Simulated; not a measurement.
System: CBr₃F, charge 0, singlet. CBr3F (tribromo(fluoro)methane, SMILES BrC(Br)(F)Br).
B3LYP-D3(BJ)/def2-TZVP minimum from the program:
```xyz
5

F      0.0070    -0.0083     1.7726
C      0.0017    -0.0020     0.4352
Br     1.7771    -0.5289    -0.1863
Br    -0.4308     1.8053    -0.1667
Br    -1.3484    -1.2739    -0.1774
```
Charge 0, spin multiplicity 1.

Atomisation energy term by term, kcal/mol (programs: the program). Open shells are spin-unrestricted; no spin-orbit coupling. Correlated methods leave the cores frozen (noble-gas shells, and filled d and f shells in the p block). No relativity. CBS(X,Y): correlation extrapolated as X^-3, Hartree-Fock from the larger set. A bracket is a step between two methods taken in the basis named. Spin-orbit terms, left out, reach several kcal/mol for Br and I, and more for heavier atoms.

```tsv
term	basis	kcal/mol
Hartree-Fock	cc-pVQZ	169.50
CCSD correlation	CBS(cc-pVTZ,cc-pVQZ)	125.24
(T)	CBS(cc-pVTZ,cc-pVQZ)	15.92
CCSDT(Q) - CCSD(T)	cc-pVDZ	0.64
minus zero-point energy	B3LYP-D3(BJ)/def2-TZVP, harmonic	-5.73
sum: D0		305.6
```
